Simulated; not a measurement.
The gradient vanishes at this geometry of C2H6N (charge +1) (point group Cs).

```xyz
9

N      0.1886     0.4862     0.0660
C     -1.1024    -0.2279     0.0213
C      1.3477    -0.0386    -0.0754
H      0.1411     1.4995     0.2263
H     -1.9079     0.4956     0.1754
H     -1.1249    -0.9850     0.8154
H     -1.2162    -0.7088    -0.9586
H      1.4369    -1.1146    -0.2477
H      2.2369     0.5934    -0.0228
```
Charge +1, spin multiplicity 1.

Problem. Is this stationary point a minimum or a saddle point for PBE/def2-TZVP, restricted? Give the evidence from the Hessian.

Solution. First-order saddle, 200i cm⁻¹. Harmonic wavenumbers (cm⁻¹): 200i, 440, 564, 899, 1012, 1051 (the lowest ones). The lowest imaginary mode moves mainly H5, H7, H6, H4, H8. Stepping along it and relaxing lowers the energy by 1.74 kcal/mol: the bonds are kept (that point against this one: another conformation, C–N–C–H torsions 0/121/180° against 0/60/180°), and the point group is then Cs (minimum). Another start of this set ends 12.5 kcal/mol lower than the final point (CC=[NH2+]; Cs).
